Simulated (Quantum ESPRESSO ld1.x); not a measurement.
U38+, configuration [Kr] 4d10 4f8 (the NIST ground configuration). All-electron calculation, scalar-relativistic Kohn-Sham, LDA (Slater exchange, Perdew-Zunger correlation), spin-polarised, spherical densities, point nucleus; open shells are filled with parallel spins first. Program: ld1.x of Quantum ESPRESSO 7.5.

Unscreened Slater integrals over Kohn-Sham orbitals (eV). They are taken over the spin-up orbitals.

\begin{tabular}{lr}
integral & value \\ \hline
F0(4f,4f) & 77.659 \\
F2(4f,4f) & 41.194 \\
F4(4f,4f) & 26.895 \\
F6(4f,4f) & 19.682 \\
F0(4f,4d) & 74.441 \\
F2(4f,4d) & 37.162 \\
F4(4f,4d) & 24.145 \\
G1(4f,4d) & 38.829 \\
G3(4f,4d) & 26.556 \\
G5(4f,4d) & 19.441 \\
F0(4f,4p) & 74.988 \\
F2(4f,4p) & 37.963 \\
G2(4f,4p) & 30.683 \\
G4(4f,4p) & 22.358 \\
F0(4f,4s) & 77.583 \\
G3(4f,4s) & 27.943 \\
F0(4d,4d) & 72.768 \\
F2(4d,4d) & 37.119 \\
F4(4d,4d) & 25.198 \\
F0(4d,4p) & 73.187 \\
F2(4d,4p) & 37.553 \\
G1(4d,4p) & 47.016 \\
G3(4d,4p) & 29.968 \\
F0(4d,4s) & 75.377 \\
G2(4d,4s) & 37.587 \\
F0(4p,4p) & 73.791 \\
F2(4p,4p) & 38.460 \\
F0(4p,4s) & 75.986 \\
G1(4p,4s) & 50.906 \\
F0(4s,4s) & 78.489 \\
\end{tabular}

Derived for the open shells (J is the average intra-shell exchange parameter used in DFT+U). 4f: F4/F2 = 0.653, F6/F2 = 0.478, J = (286 F2 + 195 F4 + 250 F6)/6435 = 3.410 eV.

The calculation behind this took 0.87 s (wall time) on one thread (processor not recorded).
